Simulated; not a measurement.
`[CH3][GeH]([F])[Br]` + `[SiH3]C=S` → `[F][GeH2][Br]` + `CC([SiH3])=S`  (redistribution)

Gas-phase electronic energies from the program, PBE0-D4/def2-TZVP geometries. CBS: MP2 limit from def2 TZ/QZ plus the TZ coupled-cluster correction, frozen cores. For Br, Ge outer-core shells are correlated without core-valence functions, which leaves a few kJ/mol of doubt a bond. Scalar relativity is left out up to krypton.

| species | CCSD(T)/def2-SVP energy (Eh) |
| --- | --- |
| `[CH3][GeH]([F])[Br]` | -4787.64836 |
| `[SiH3]C=S` | -726.79265 |
| `[F][GeH2][Br]` | -4748.46720 |
| `CC([SiH3])=S` | -765.96800 |

Work out ΔE.

ΔE = (-4748.46720) + (-765.96800) − (-4787.64836) − (-726.79265) = 0.00581 Eh = +15.3 kJ/mol. CCSD(T)/CBS gives +30.2 kJ/mol.

Largest T1 diagnostic among the species: 0.016.

Leaving LDA and LC-ωPBE aside and taking each functional with its dispersion term where it has one, the values, not all of them listed here, spread over 9.1 kJ/mol, from revPBE-D4 to B2PLYP. LDA lies −8.4 kJ/mol from PBE without D4. At CCSD(T), def2-SVP lies −14.9 kJ/mol from the extrapolated value and def2-TZVPP +0.2 kJ/mol.

Wall-clock times of runs on species here (5 to 10 atoms): revPBE-D4/def2-TZVPP single point (4 runs), 1.6 to 3.8 s each; PBE0-D4/def2-TZVP vibrational analysis (4 runs), 59 s to 3.8 min each. They ran on 2 to 4 threads of various Arm Neoverse and Intel Xeon processors (where recorded). Some hosts were shared, and the program was a development build.
